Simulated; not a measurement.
Spin states of LiCl, started from a rough parent molecule geometry. Each multiplicity (1, 3) was relaxed separately, from its own PBE0/def2-TZVP geometry; that of the singlet:

```xyz
2

Li    -0.6209    -0.5481    -0.5725
Cl     0.6209     0.5481     0.5725
```

Charge 0. Energies are electronic, without zero-point terms. Runs at multiplicity 5 are not shown (unconverged, doubtful or too high), so this orders the listed states alone. The multiplicity alone is fixed; the spatial state is the one that the search reached.

Results with frozen-core CCSD(T)/def2-TZVP (unrestricted):

```csv
state,ΔE (kcal/mol),<S²> of the reference,point group,bonding,Hessian
singlet,0.0,0.00,C∞v,same bonds,minimum
triplet,104.9,2.01,C∞v,"separated Li + Cl (closest contact Li···Cl 5.3 Å), [Cl].[Li]",shallow minimum of a very loose contact (lowest mode 15 cm⁻¹)
```

- singlet: Bond lengths (Å): Li1–Cl2 2.027.
- triplet: Shortest distance (Å): Li1···Cl2 5.33.

Frozen core orbitals: 5, fewer than the noble-gas cores hold.
triplet: Which piece holds the spin is not read from the run.
triplet: Distances between the pieces and their soft modes are only loosely converged.
